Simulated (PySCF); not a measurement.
This PySCF input asks for the NMR shieldings of `C(/B(C)C)=C/F`, C4H8BF; the geometry comes from GFN2-xTB.

```python
import basis_set_exchange as bse
import numpy as np
from pyscf import gto, dft
from pyscf.prop import nmr

atoms = """
C    -1.229211   -0.998208    0.068112
B    -0.282115    0.252051   -0.040383
C    -0.836381    1.728895   -0.020480
C     1.264489    0.082617   -0.161929
C     1.970236   -1.029504    0.006717
F     1.418969   -2.214011    0.310378
H    -2.287826   -0.756273    0.018646
H    -1.016244   -1.740927   -0.698708
H    -1.054586   -1.507982    1.015957
H    -1.913289    1.799980    0.106934
H    -0.368877    2.312122    0.772593
H    -0.580370    2.239762   -0.948915
H     1.866572    0.954042   -0.388859
H     3.047957   -1.123037   -0.062230
"""
names = dict.fromkeys(["C", "B", "F", "H"], "pcSseg-1")
basis = {el: gto.basis.parse(bse.get_basis(n, elements=[el], fmt="nwchem")) for el, n in names.items()}
mol = gto.M(atom=atoms, basis=basis, charge=0, verbose=0)
mf = dft.RKS(mol, xc="PBE0")
mf.grids.level = 2
mf.grids.alignment = dft.numint.BLKSIZE   # the property module wants whole blocks of grid points
mf.conv_tol = 1e-9
mf.kernel()

calc = nmr.RKS(mf)   # GIAO
C = mf.mo_coeff
Co = C[:, mf.mo_occ > 0]
resp = mf.gen_response(singlet=True, hermi=2)
def vind(x):   # induced exchange potential for any number of trial vectors
    d = np.einsum("pi,xij,qj->xpq", C, 2 * x.reshape(-1, C.shape[1], Co.shape[1]), Co, optimize=True)
    return np.einsum("xpq,pi,qj->xij", resp(d - d.transpose(0, 2, 1)), C, Co, optimize=True).ravel()
mo1, _ = nmr.rhf.solve_mo1(calc, with_cphf=vind)
sigma = calc.kernel(mo1)
for i, s in enumerate(sigma):   # ppm
    print("%2d %-2s %9.2f" % (i, mol.atom_pure_symbol(i), np.trace(s) / 3))
```

Question: Give the expected output.

Answer: 
```
 0 C     170.43
 1 B      24.59
 2 C     170.39
 3 C      66.87
 4 C      12.78
 5 F     241.84
 6 H      30.48
 7 H      30.35
 8 H      30.48
 9 H      30.62
10 H      30.79
11 H      30.83
12 H      26.06
13 H      24.44
```

These numbers come from an equivalent density-fitted implementation of the same equations, which agrees with the script to about 0.01 ppm for H and up to a few tenths of a ppm for heavy atoms, so last digits may differ.

Size and cost of the density-fitted run: 142 basis functions, 25 s wall time on 1 thread of an Intel Xeon Platinum 8259CL, shared host; peak memory 0.7 GiB.
